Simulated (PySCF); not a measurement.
Intended: Cl₃Sc, charge +1, doublet, at a GFN2-xTB geometry (such geometries of metal compounds can be far from the true shape) (the multiplicity is a formal guess), B3LYP/6-31G, IEF-PCM(water) (PySCF).

Input for PySCF:
```python
from pyscf import gto, scf, dft, solvent

mol = gto.M(
    atom='''
Sc   -0.59285469    0.10621001    0.13354558
Cl    1.58804288   -0.27680365   -0.36995749
Cl   -0.03563523   -1.25110841    2.00794013
Cl   -0.82005774    1.39671146   -1.80295071
''',
    basis='6-31g',
    charge=1,
    spin=1,
    verbose=3,
)

mf = dft.UKS(mol)
mf.xc = 'b3lyp'
mf.PCM()
mf.kernel()
```

Output, abridged:

```
converged SCF energy = -2141.05500327395  <S^2> = 0.75838771  2S+1 = 2.0083702
```

**Question.** Why isn't this the intended calculation, and what should change?

**Answer.** mf.PCM() returns a new object, which wasn't kept. The run ends without an error, but with the wrong result: -2141.05500 Eh against -2141.17438 Eh for the correct input (74.9 kcal/mol). Mend: mf = mf.PCM().
```diff
 mf.xc = 'b3lyp'
-mf.PCM()
+mf = mf.PCM()
+mf.with_solvent.method = 'IEF-PCM'
+mf.with_solvent.eps = 78.3553
 mf.kernel()
```
